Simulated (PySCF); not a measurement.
Electron correlation in Hs(90+) (hassium, charge +90)

[Ar], closed-shell 1S. Calculation: PySCF 2.14, in an uncontracted even-tempered set (16 s from 37 bohr⁻², ratio 2.5; 13 p from 48 bohr⁻², ratio 2.5; 4 d from 190 bohr⁻², ratio 2.7; 4 f from 280 bohr⁻², ratio 2.7); the spin-free X2C one-electron Hamiltonian (Gaussian nucleus). Frozen: 1s2; 16 electrons correlated; the 18 highest virtual orbitals of each spin left out.

```csv
level,correlation energy (mhartree)
CCSD,-811.42
(T),-0.31
CCSD(T),-811.73
```

Diagnostics: T1 = 6.5e-05, D1 = 0.0001, largest double amplitude 0.007.

Problem. Is a single reference adequate?

Solution. Yes, within this model without spin-orbit coupling: T1 lies below 0.03 and no double amplitude reaches 0.07.

At this charge the one-electron X2C treatment keeps the bare 1/r₁₂, with no two-electron picture change or Breit term. The effect here is smaller than on the frozen 1s shell; and a scalar Hamiltonian misses the large spin-orbit splitting of the p shells, which matters for ns² → np² pairs.
